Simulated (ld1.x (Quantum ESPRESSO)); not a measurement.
# Building the ultrasoft potential for nickel (Wu–Cohen, scalar-relativistic).

ld1.x (Quantum ESPRESSO) 7.5 was run on this input:

```
&input
   title='Ni', zed=28., rel=1, dft='WC', iswitch=3,
   config='[Ar] 3d8 4s2 4p0',
   nld=3, rlderiv=2.55, eminld=-3.0, emaxld=5.0, deld=0.02
 /
 &inputp
   pseudotype=3, tm=.true., lloc=-1, rcloc=1.05,
   nlcc=.false.,
   which_augfun='PSQ', rmatch_augfun_nc=.true.,
   file_pseudopw='Ni.UPF', file_wfcaegen='ae.wfc', file_wfcncgen='nc.wfc', file_beta='beta', file_chi='chi', file_wfcusgen='us.wfc'
 /
6
4S  1  0   2.00   0.00  1.60  1.70  0.0
4S  1  0   0.00   0.20  1.60  1.70  0.0
4P  2  1   0.00   0.00  1.90  2.35  0.0
4P  2  1   0.00   3.20  1.90  2.35  0.0
3D  3  2   8.00   0.00  0.65  0.75  0.0
3D  3  2   0.00   4.00  0.65  0.75  0.0
 &test
   configts(1)='3d8 4s2 4p0'
 /
```

Command:

```bash
ld1.x < Ni.in > Ni.out
```

Resulting log (shortened: banner, matrices, multipoles, cross overlaps and the repeated all-electron block are left out):

```
[... start of the log left out ...]
     Encl =   -7298.162974 Ry,   -3649.081487 Ha,  -99296.565793 eV
     Eh   =    1301.135637 Ry,     650.567818 Ha,   17702.852186 eV
     Exc  =    -125.575795 Ry,     -62.787897 Ha,   -1708.545724 eV

     normalization and overlap integrals

     s(1S/1S) =  1.000000  <r> =   0.0541  <r2> =    0.0039  r(max) =   0.0353
     s(2S/2S) =  1.000000  <r> =   0.2451  <r2> =    0.0709  r(max) =   0.2055
     s(2P/2P) =  1.000000  <r> =   0.2153  <r2> =    0.0569  r(max) =   0.1641
     s(3S/3S) =  1.000000  <r> =   0.7404  <r2> =    0.6335  r(max) =   0.6410
     s(3P/3P) =  1.000000  <r> =   0.7786  <r2> =    0.7165  r(max) =   0.6491
     s(3D/3D) =  1.000000  <r> =   1.0115  <r2> =    1.3897  r(max) =   0.6252
     s(4S/4S) =  1.000000  <r> =   2.7829  <r2> =    9.0589  r(max) =   2.2374
     s(4P/4P) =  1.000000  <r> =   4.3416  <r2> =   23.1466  r(max) =   3.1355

     ------------------------ End of All-electron run ------------------------

     --------------------- Generating US pseudopotential ---------------------

      Generating local potential from pseudized AE potential:
      Matching radius rcloc =   1.0500

      Local pseudo, rcloc= 1.044 Estimated cut-off energy=    22.82 Ry
      Wfc-us  4S rcutus= 1.721  Estimated cut-off energy=    40.40 Ry
      Wfc-us  4S rcutus= 1.721  Estimated cut-off energy=    14.40 Ry
      Wfc-us  4P rcutus= 2.323  Estimated cut-off energy=    13.31 Ry
      Wfc-us  4P rcutus= 2.323  Estimated cut-off energy=    22.03 Ry
      Wfc-us  3D rcutus= 0.754  Estimated cut-off energy=   197.18 Ry
      Wfc-us  3D rcutus= 0.754  Estimated cut-off energy=   213.95 Ry

 %%%%%%%%%%%%%%%%%%%%%%%%%%%%%%%%%%%%%%%%%%%%%%%%%%%%%%%%%%%%%%%%%%%%%%%%%%%%%%
     Error in routine find_q (1):
     problem finding q
 %%%%%%%%%%%%%%%%%%%%%%%%%%%%%%%%%%%%%%%%%%%%%%%%%%%%%%%%%%%%%%%%%%%%%%%%%%%%%%

     stopping ...
```

The run stopped because no Bessel wave vectors were found that match the logarithmic derivative at the chosen radius.

The run took about 0.15 s on one core of a shared server CPU.
